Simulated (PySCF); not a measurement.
Numbering as in the mapped SMILES `[BH2:1][CH2:2][O:3][BH2:4]`. Hydrogens are named by the atom that carries them.

Geometry: PBE0-D3(BJ)/def2-SVP; GIAO shifts from PySCF 2.14.0 with density-fitted response routines, gas phase, non-relativistic, averaged over equivalent atoms.

At PBE0/6-311+G(2d,p) (144 basis functions, 14 s wall time on 1 thread of an Arm Neoverse V1, shared host):
```tsv
atoms	δ (ppm)
B1	86.4
B4	44.9
C2	82.7
O3	218.0
H(B1)	7.75
H(B4)	5.33
H(C2)	5.01
```

Scale: $^{11}$B (σ = 102.42 ppm) vs BF3·OEt2; TMS for $^{13}$C (σ = 186.44 ppm), $^{1}$H (σ = 31.51 ppm); H2O for $^{17}$O (σ = 326.57 ppm) (reference shieldings calculated alike).

What do these become at PBE0/pcSseg-2?

## Answers


| atoms | δ at PBE0/pcSseg-2 | change |
| --- | --- | --- |
| B1 | 91.6 | +5.2 |
| B4 | 47.5 | +2.6 |
| C2 | 86.0 | +3.3 |
| O3 | 225.4 | +7.4 |
| H(B1) | 7.61 | -0.14 |
| H(B4) | 5.17 | -0.16 |
| H(C2) | 4.96 | -0.05 |

Referencing at the same level of theory: $^{11}$B (99.07 ppm) vs BF3·OEt2; $^{13}$C (184.13 ppm) and $^{1}$H (31.25 ppm) vs TMS; $^{17}$O (328.15 ppm) against H2O.

The largest change is at O3 (oxygen bonded to C, B). Cost: 228 basis functions, 17 s wall time on 1 thread of an Arm Neoverse V1, shared host.

A carbon bonded to boron is broadened by the quadrupolar boron nucleus and is often missing from a measured spectrum. Experimental scales use liquid or dissolved standards, which lie at an offset from isolated H2O (liquid H2O: subtract about 36 ppm).
